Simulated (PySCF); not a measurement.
Protons, H atoms and electrons added to or taken from C1CCO1. All species are isolated molecules in the gas phase. Strings in code marks are SMILES.

Computed with TPSSh-D3(BJ)/def2-TZVP // B3LYP-D3(BJ)/def2-TZVP (PySCF). 

```csv
species,dipole moment (D)
neutral parent (`C1COC1`),1.91
proton added at O3 (`C1C[OH+]C1`),–
H atom removed from C1 (`[CH]1COC1`),1.74
H atom removed from C2 (`C1CO[CH]1`),(withheld)
```

Fill in the missing entries.


- H atom removed from C2 (`C1CO[CH]1`), dipole moment (D): 1.89
